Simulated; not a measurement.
The numbers below are computed, except where a source is named.
Species: Tm. Configuration: [Kr] 4d10 4f13 5s1 5p6 6s2 7s1 (not the ground configuration). Level of theory: scalar-relativistic Kohn-Sham, AM05, spin-unpolarised, spherical densities, finite nucleus; Fermi nuclear charge, rms radius 5.2256 fm (a radial shooting solver on a logarithmic mesh with Libxc functionals).

Unscreened Slater integrals over Kohn-Sham orbitals (eV).

\begin{tabular}{lr}
integral & value \\ \hline
F0(7s,7s) & 2.6523 \\
F0(7s,6s) & 3.2896 \\
G0(7s,6s) & 0.13762 \\
F0(7s,4f) & 3.4967 \\
G3(7s,4f) & 0.034882 \\
F0(7s,5p) & 3.4488 \\
G1(7s,5p) & 0.066269 \\
F0(6s,6s) & 7.2919 \\
F0(6s,4f) & 9.5103 \\
G3(6s,4f) & 0.35282 \\
F0(6s,5p) & 9.0540 \\
G1(6s,5p) & 0.72652 \\
F0(4f,4f) & 32.878 \\
F2(4f,4f) & 15.253 \\
F4(4f,4f) & 9.4985 \\
F6(4f,4f) & 6.8138 \\
F0(4f,5p) & 20.524 \\
F2(4f,5p) & 6.9604 \\
G2(4f,5p) & 3.7172 \\
G4(4f,5p) & 2.8343 \\
F0(5p,5p) & 17.100 \\
F2(5p,5p) & 9.1879 \\
\end{tabular}

Derived for the open shells (J is the average intra-shell exchange parameter used in DFT+U). 4f: F4/F2 = 0.623, F6/F2 = 0.447, J = (286 F2 + 195 F4 + 250 F6)/6435 = 1.230 eV.

Timing: the calculation behind this took 0.13 s on one thread (processor not recorded).
